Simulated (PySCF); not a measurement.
One of the candidates below gave these computed data.

All candidates are C4H12BP.

* XPS: P2p3/2 135.9, B1s 195.2, C1s 289.9, C1s 290.0, C1s 290.4 (×2), P1s 2149.5 eV [ΔSCF SCAN, pcX-2 on the ionised atom, pcseg-1 elsewhere, spin-free X2C, 2p3/2 from a spin–orbit splitting computed afterwards within the 2p shell]
* UV, first state: lowest singlet excitation: 5.14 eV (241 nm, f = 0.052) [TDDFT CAM-B3LYP/def2-SVPD]
* 13C NMR: chemical shifts (computed TMS as zero) by class: 33.1 (1 C), 19.8 (2 C), 17.5 (1 C) ppm [GIAO KT2/pcSseg-1]
* NMR, other nuclei: isotropic shieldings of nuclei other than C and H, by class: 11 (1 B), 523 (1 P) ppm [GIAO KT2/pcSseg-1]
* UV, strongest line: among the 10 lowest singlet transitions: S7 at 7.70 eV (161 nm, f = 0.089) [TDDFT CAM-B3LYP/def2-SVPD]
* Dipole: 1.14 D [CAM-B3LYP/def2-SVPD]
* Rotational structure: rotational constants A, B, C: 3.030, 1.976, 1.492 GHz [PBE0-D3(BJ)/def2-SVP]
* 1H NMR: chemical shifts (computed TMS as zero) by class: 2.88 (2 H), 1.55 (1 H), 1.16 (3 H), 0.96 (6 H) ppm [GIAO KT2/pcSseg-1]
* Polarisability: 91.4 au [CAM-B3LYP/def2-SVPD]

Electronic properties: PySCF, gas phase, density fitting. Levels stand in brackets. Geometry: PBE0-D3(BJ)/def2-SVP, one conformer, isolated molecule. NMR classes are plain means over equivalent atoms (diastereotopic ones count apart unless rotation or inversion swaps them), as if these changed places fast.

**Question.** Which candidate is it?
A. `CB(P)C(C)C`
B. `[PH3+][BH2-]C1CCC1`
C. `CB(C)P(C)C`
D. `CC(C)(C)BP`

**Answer.** A. It is `CB(P)C(C)C`. Numbering: `[CH3:1][B:2]([PH2:3])[CH:4]([CH3:5])[CH3:6]`. 4 carbons fall into 3 classes; from least to most shielded: sp3 carbon bound to boron [C4] (33.1 ppm), methyl carbon [C5/C6] (19.8 ppm, 2 C), sp3 carbon bound to boron [C1] (17.5 ppm). Hydrogen classes from least to most shielded: 2 H on a three-coordinate phosphorus, P3 (2.88 ppm, a mean of values up to 0.6 ppm apart in this geometry), 1 H on an sp3 carbon bound to boron, C4 (1.55 ppm), 3 H on an sp3 carbon bound to boron, C1 (1.16 ppm), 6 H on 2 methyl carbons, C5/C6 (0.96 ppm, a mean of values up to 0.7 ppm apart in this geometry). The other shieldings belong to: 11 ppm, three-coordinate boron [B2]; 523 ppm, three-coordinate phosphorus [P3]. The core levels belong to: P2p3/2 135.9 eV, three-coordinate phosphorus [P3]; B1s 195.2 eV, three-coordinate boron [B2]; C1s 289.9 eV, sp3 carbon bound to boron [C4]; C1s 290.0 eV, sp3 carbon bound to boron [C1]; C1s 290.4 eV, methyl carbon [C5/C6]; P1s 2149.5 eV, three-coordinate phosphorus [P3]. One atom of each topological class was ionised and stands for its class. The hole state at 195.2 eV has ⟨S²⟩ = 0.84 against 0.75, so that value is less sure. The optimised geometry has point group C1 and is an asymmetric top.

The others, at the same levels:
- `[PH3+][BH2-]C1CCC1` fails: its computed 13C shifts are 31.8 (2 C), 25.1 (1 C), 22.0 (1 C) ppm, core binding energies are P2p3/2 138.0, B1s 193.6, C1s 289.1, C1s 289.7 (×2), C1s 289.8, P1s 2151.7 eV and 1H shifts are 3.92 (3 H), 2.41 (2 H), 2.23 (1 H), 2.21 (1 H), 1.83 (2 H), 1.82 (2 H), 1.76 (1 H) ppm.
- `CB(C)P(C)C` fails: it has 2 carbon classes against 3; its computed 13C shifts are 12.4 (2 C), 7.7 (2 C) ppm, 1H shifts are 1.34 (6 H), 0.91 (6 H) ppm and rotational constant A is 3.353 GHz (against 3.030 GHz).
- `CC(C)(C)BP` fails: it has 2 carbon classes against 3; its computed 13C shifts are 33.7 (1 C), 27.8 (3 C) ppm, 1H shifts are 8.05 (1 H), 3.35 (2 H), 1.02 (9 H) ppm and lowest singlet excitation is 4.95 eV (251 nm, f = 0.077) (against 5.14 eV).

Each candidate is one conformer, not necessarily the lowest. Dipoles, sizes and rotational constants follow the conformer. The torsions of the flexible species, by atom-mapped SMILES:
- `[CH3:1][B:2]([PH2:3])[CH:4]([CH3:5])[CH3:6]`: C1–B2–C4–C5 147°, H–P3–B2–C1 46°, H–P3–B2–C1 147°
- `[PH3+:1][BH2-:2][CH:3]1[CH2:4][CH2:5][CH2:6]1`: P1–B2–C3–C4 -70°
- `[CH3:1][B:2]([CH3:3])[P:4]([CH3:5])[CH3:6]`: C1–B2–P4–C5 150°
- `[CH3:1][C:2]([CH3:3])([CH3:4])[BH:5][PH2:6]`: C1–C2–B5–P6 18°, H–P6–B5–C2 -48°, H–P6–B5–C2 -151°

Run times: 10 timed runs behind this (inputs of 18 atoms) took 25 s to 4 min of wall time each (median 71 s), on one thread of various Arm Neoverse processors. Among them: KT2/pcSseg-1 NMR shielding (4 runs), 25 to 52 s each; PBE0-D3(BJ)/def2-SVP geometry optimisation (2 runs), 66 s to 1.7 min each; TDDFT CAM-B3LYP/def2-SVPD (2 runs), 1.9 to 4 min each. Each time covers all that its run computed. The hosts were shared with other jobs, which can slow a run.
